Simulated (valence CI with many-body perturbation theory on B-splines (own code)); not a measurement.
The numbers below are computed, except where a source is named.
# Run record, Bh24+

Method: configuration interaction combined with many-body perturbation theory (CI+MBPT): five valence electrons over a frozen Dirac-Fock core [Xe] 4f14 5d10, radial functions for each j: 7 s, 7 p, 7 d, 7 f, 4 g, 2 h, with the one-electron correlation potential Σ1 (screened to all orders), the two-electron term Σ2, the three-electron term Σ3, Breit, model QED; selected single and double excitations, second order for the rest, scaled by the run's own slope (own B-spline code, finite nucleus).

Command, and the settings that its task file holds:

```sh
python run_cv.py task.json out
```

```
atom Bh  Z=107  mass_number=270  rms_radius_fm=5.9733
core [Xe] 4f14 5d10
valence 5f3 6s2
avg = 1
basis = M
breit = 1
cap = 40000
capref = 1200
cscale = 1
de = 0.0
dress = 0
eps = 2e-08
extrap = 1
h = 0.27
hh = 1
l2 = 3
lcore = 6
maxit = 60
n2 = 5
natural = 1
nlev = 45
nno = [4, 4, 4, 5, 3, 2]
nroot = 26
nsp = [3, 3, 3, 2, 1, 0]
pt2 = 1
qed = 1
rpa = 1
s1 = 1
s2 = 1
s3 = 1
screen = 1
tol = 2e-05
whole = 1
```

It took 24 min on 1 thread of Intel(R) Xeon(R) Processor @ 2.30GHz (shared host).

Log. The first blocks belong to the next ion, which gives the ionisation energy. Fields: 2J, parity (1 odd), roots, reference size, generating configurations, candidates as configurations/state functions, variational space P, stored matrix elements, Davidson steps; e2 is the range of second-order energies in hartree. The first line gives the box (bohr), its intervals, the orbitals and the steps of their self-consistent field. Window is the range of levels sought, series limit the energy at which the first omitted orbital would enter, core excitation an estimate of the first excitation out of the core, left out the lowest levels not solved, and shifts from estimates the range by which levels moved from their first estimate, all in cm⁻¹.

```
rmax 7.5 intervals 60 orbitals 61 references ['5f3 6s2', '5f4 6s', '5f5', '5f2 6s2 6p', '5f3 6s 6p'] scf 5 t 1.2
2J=8 par=0 roots 2 ref 65 generators 6 cand 5116/46076 P 794/4000 nnz 2.9e+06 it 6
2J=8 par=0 roots 2 ref 65 generators 25 cand 25909/272590 P 2675/16870 nnz 3.6e+07 it 6
   second order: generators 39 cand 35846/400726 e2 -0.00015 -0.00010
2J=8 par=1 roots 2 ref 37 generators 4 cand 4495/45400 P 505/4000 nnz 3.3e+06 it 6
2J=8 par=1 roots 2 ref 37 generators 17 cand 22619/270697 P 2095/19355 nnz 5.6e+07 it 8
   second order: generators 26 cand 25997/316035 e2 -0.00019 -0.00006
2J=4 par=0 roots 2 ref 58 generators 7 cand 5173/37560 P 894/4000 nnz 2.7e+06 it 6
2J=4 par=0 roots 2 ref 58 generators 27 cand 29431/258552 P 3035/16510 nnz 3.1e+07 it 8
   second order: generators 40 cand 35839/319807 e2 -0.00014 -0.00009
reference levels 992, estimated 113, window 127341 1/cm; series limit 2578528, core excitation 1408752
2J=9 par=1 roots 6 ref 47 generators 13 cand 13440/259252 P 750/8000 nnz 9.7e+06 it 11
2J=9 par=1 roots 6 ref 47 generators 44 cand 58207/2430622 P 2347/32413 nnz 1.2e+08 it 10
   second order: generators 65 cand 76644/3191482 e2 -0.00188 -0.00096
2J=3 par=1 roots 6 ref 38 generators 15 cand 14203/180328 P 988/7986 nnz 8.7e+06 it 7
2J=3 par=1 roots 6 ref 38 generators 48 cand 60090/1583422 P 3409/34584 nnz 1.2e+08 it 8
   second order: generators 80 cand 89503/2393815 e2 -0.00078 -0.00056
2J=5 par=1 roots 5 ref 47 generators 14 cand 14481/240181 P 772/7977 nnz 9.7e+06 it 7
2J=5 par=1 roots 5 ref 47 generators 44 cand 59281/2027619 P 2541/32422 nnz 1.2e+08 it 8
   second order: generators 62 cand 78622/2691860 e2 -0.00134 -0.00079
2J=11 par=1 roots 5 ref 40 generators 11 cand 13727/244750 P 732/7992 nnz 1e+07 it 7
2J=11 par=1 roots 5 ref 40 generators 37 cand 54633/2150282 P 2248/31241 nnz 1.2e+08 it 7
   second order: generators 61 cand 80407/3313910 e2 -0.00131 -0.00113
2J=13 par=1 roots 3 ref 28 generators 9 cand 12131/198245 P 799/7970 nnz 1.1e+07 it 5
2J=13 par=1 roots 3 ref 28 generators 24 cand 45798/1543783 P 2258/29673 nnz 1.3e+08 it 7
   second order: generators 40 cand 66372/2411310 e2 -0.00083 -0.00075
2J=7 par=0 roots 5 ref 113 generators 5 cand 9659/238910 P 446/7962 nnz 1.2e+07 it 10
2J=7 par=0 roots 5 ref 113 generators 18 cand 28930/1154027 P 1416/28763 nnz 1.2e+08 it 14
   second order: generators 30 cand 47587/2313838 e2 -0.00164 -0.00059
2J=7 par=1 roots 5 ref 49 generators 9 cand 12168/244940 P 638/7997 nnz 1.1e+07 it 9
...
2J=15 par=0 roots 3 ref 43 generators 14 cand 30954/1105742 P 1831/29996 nnz 1.3e+08 it 8
   second order: generators 31 cand 47566/1804218 e2 -0.00128 -0.00061
2J=17 par=0 roots 2 ref 25 generators 4 cand 5347/78050 P 728/7996 nnz 1e+07 it 5
2J=17 par=0 roots 2 ref 25 generators 14 cand 30169/867230 P 2415/31186 nnz 1.3e+08 it 6
   second order: generators 29 cand 43474/1347313 e2 -0.00065 -0.00040
2J=17 par=1 roots 1 ref 10 generators 4 cand 7647/99055 P 962/7991 nnz 1.2e+07 it 5
2J=17 par=1 roots 1 ref 10 generators 12 cand 31789/742864 P 2118/22789 nnz 7.9e+07 it 6
   second order: generators 22 cand 48939/1308112 e2 -0.00029 -0.00029
left out: unestimated 178111, estimated 136142, shifts from estimates -53 to 89
operators 7.5
```

The Davidson iterations converged.

No measured spectrum was set against this ion. As an estimate, terms of the open shell hold to a few per cent of their energy, and close levels can change places; configurations with another count of f electrons can be misplaced by thousands of cm⁻¹. Core correlation moves these levels by up to 14000 cm⁻¹, and in measured spectra 5 to 20 % of such shifts remained as error; rates that hang on mixing are uncertain with them. Among the levels kept, up to 340 cm⁻¹ of a level comes from second order outside the variational space, and about a tenth of that is noise between levels of different J, which matters for small intervals. The start configuration was taken from a lighter ion of the sequence.

```yaml
Valence_energy: -120.1973 hartree
Ionisation_energy: 592.27 eV
Reference_configurations_for_the_orbitals: 5f3 6s2, 5f4 6s, 5f5, 5f2 6s2 6p, 5f3 6s 6p
Radial_orbitals: 61
Box_radius: 7.538 bohr
Largest_variational_space: 34584
Lowest_levels: (5f5/2^3 6s^2) J=9/2 0.0000, (5f5/2^3 6s^2) J=3/2 2.788, (5f5/2^3 6s^2) J=5/2 4.594, (5f5/2^2 5f7/2 6s^2) J=11/2 [a] 4.991, (5f5/2^2 5f7/2 6s^2) J=9/2 [a] 6.669, (5f5/2^2 5f7/2 6s^2) J=13/2 7.472, (5f5/2^2 5f7/2 6s^2) J=5/2 [a] 7.549, (5f5/2^4 6s) J=7/2 7.554, (5f5/2^2 5f7/2 6s^2) J=3/2 [a] 7.578, (5f5/2^2 5f7/2 6s^2) J=7/2 [a] 7.840, (5f5/2^2 5f7/2 6s^2) J=7/2 [b] 8.906, (5f5/2^2 5f7/2 6s^2) J=15/2 8.983, (5f5/2^4 6s) J=9/2 9.032, (5f5/2^2 5f7/2 6s^2) J=1/2 9.930 eV
```

Levels are named by their leading jj configuration (3d3/2^4 stands for four electrons in 3d with j = 3/2), which in mixed levels can hold well under half, so a name can repeat and another be missing. Letters in brackets count levels of one name in rising energy.
